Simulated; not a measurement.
Species: H6AlSi2, SMILES `[SiH3][Al-][SiH3]` (charge -1, multiplicity 3).

Give a relaxed geometry from B3LYP-D3(BJ)/def2-TZVPD.

This is not unique; one that fits is the end point of this relaxation (other conformers can exist; outside a Z-matrix the atoms follow the SMILES, hydrogens last).
Z-matrix (Å, degrees):
```
Al
Si 1 2.4597
H 2 1.5023 1 112.37
H 2 1.5076 3 102.76 1 -127.20
H 2 1.5077 3 102.72 4 -105.48
Si 1 2.4597 2 119.26 3 -179.41
H 6 1.5023 1 112.38 2 178.98
H 6 1.5076 7 102.77 1 127.19
H 6 1.5076 7 102.71 8 105.48
```
